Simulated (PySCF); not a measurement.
C4H6NO, charge -1, singlet, at a GFN2-xTB geometry (a state made from the parent by changing its charge) (in this run its highest filled SCF level lies above zero, so its values depend strongly on the basis, on diffuse functions most of all); MP2/STO-3G in PySCF.

The PySCF input:
```python
from pyscf import gto, scf, mp

mol = gto.M(
    atom='''
O 
C  1 1.241147
C  2 1.583289 1 119.982802
C  3 1.516997 2 102.550871 1 -168.019049
C  4 1.554760 3 102.592675 2 -18.448978
N  2 1.300830 1 128.588331 3 179.486431
H  3 1.094503 4 112.235874 5 97.656687
H  3 1.091672 7 108.475414 4 -126.878850
H  4 1.094023 3 110.665666 8 -21.595811
H  4 1.094595 9 108.232845 3 -125.459492
H  5 1.108094 6 110.370536 2 107.035722
H  5 1.102518 11 106.479208 6 -119.930262
''',
    basis='sto-3g',
    charge=-1,
    spin=0,
    verbose=4,
)

mf = scf.RHF(mol)
mf.kernel()

pt = mp.MP2(mf)
pt.kernel()
print('E(MP2) = %.10f' % pt.e_tot)
mf.analyze()
```

The log (banner, timings and long lists left out):

```
PySCF version 2.14.0

[INPUT] verbose = 4
[INPUT] num. atoms = 12
[INPUT] num. electrons = 46
[INPUT] charge = -1
[INPUT] spin (= nelec alpha-beta = 2S) = 0
[INPUT] symmetry False subgroup None
[INPUT] Mole.unit = angstrom
[INPUT] Symbol           X                Y                Z      unit          X                Y                Z       unit  Magmom
[...]
nuclear repulsion = 228.812057030105
number of shells = 24
number of NR pGTOs = 108
number of NR cGTOs = 36
basis = sto-3g
ecp = {}

******** <class 'pyscf.scf.hf.RHF'> ********
method = RHF
initial guess = minao
damping factor = 0
level_shift factor = 0
DIIS = <class 'pyscf.scf.diis.CDIIS'>
diis_start_cycle = 1
diis_space = 8
diis_damp = 0
SCF conv_tol = 1e-09
SCF conv_tol_grad = None
SCF max_cycles = 50
direct_scf = True
direct_scf_tol = 1e-13
Set gradient conv threshold to 3.16228e-05
Initial guess from minao.
init E= -282.082705220481
[...]
cycle= 1 E= -280.359950708345  delta_E= 1.72  |g|= 0.678  |ddm|= 4.59
[...]
cycle= 2 E= -280.503174726762  delta_E= -0.143  |g|= 0.311  |ddm|= 1.29
[...]
cycle= 3 E= -280.529583300267  delta_E= -0.0264  |g|= 0.0522  |ddm|= 0.423
[...]
cycle= 4 E= -280.530828151295  delta_E= -0.00124  |g|= 0.0194  |ddm|= 0.108
[...]
cycle= 5 E= -280.53096770254  delta_E= -0.00014  |g|= 0.00448  |ddm|= 0.0311
[...]
cycle= 6 E= -280.530987394622  delta_E= -1.97e-05  |g|= 0.00191  |ddm|= 0.0149
[...]
cycle= 7 E= -280.530990041282  delta_E= -2.65e-06  |g|= 0.000658  |ddm|= 0.0054
[...]
cycle= 8 E= -280.530990406268  delta_E= -3.65e-07  |g|= 0.000196  |ddm|= 0.0023
[...]
cycle= 9 E= -280.530990434902  delta_E= -2.86e-08  |g|= 1.8e-05  |ddm|= 0.000754
[...]
cycle= 10 E= -280.530990435118  delta_E= -2.16e-10  |g|= 4.36e-06  |ddm|= 5.57e-05
[...]
Extra cycle  E= -280.530990435128  delta_E= -9.95e-12  |g|= 1.77e-06  |ddm|= 9.01e-06
converged SCF energy = -280.530990435128

******** <class 'pyscf.mp.mp2.RMP2'> ********
nocc = 23, nmo = 36
E(RMP2) = -280.837477892277  E_corr = -0.306487457148684
E(SCS-RMP2) = -280.851658571658  E_corr = -0.320668136529986
E_corr(same-spin) = -0.0543655523635779
E_corr(oppo-spin) = -0.252121904785106
E(MP2) = -280.8374778923
**** SCF Summaries ****
Total Energy =                        -280.530990435128160
Nuclear Repulsion Energy =             228.812057030105450
One-electron Energy =                 -849.733726398350427
Two-electron Energy =                  340.390678933116817
Two-electron Coulomb Energy =          378.836156879305747
DFT Exchange-Correlation Energy =      -38.445477946188930
HOMO-LUMO gap [eV] =                    15.417430542470036
**** MO energy ****
[...]
 ** Mulliken pop on meta-lowdin orthogonal AOs  **
 ** Mulliken pop  **
[...]
 ** Mulliken atomic charges  **
charge of    0O =     -0.44232
charge of    1C =      0.15374
charge of    2C =     -0.11460
charge of    3C =     -0.06915
charge of    4C =      0.00891
charge of    5N =     -0.47200
charge of    6H =     -0.00363
charge of    7H =     -0.00377
charge of    8H =      0.00026
charge of    9H =     -0.00729
charge of   10H =     -0.02782
charge of   11H =     -0.02232

WARN: System has nonzero charge -1; the dipole moment is origin-dependent.
Location of origin: [0. 0. 0.]

Dipole moment(X, Y, Z, Debye): -5.98825, -0.00631,  2.48537
```
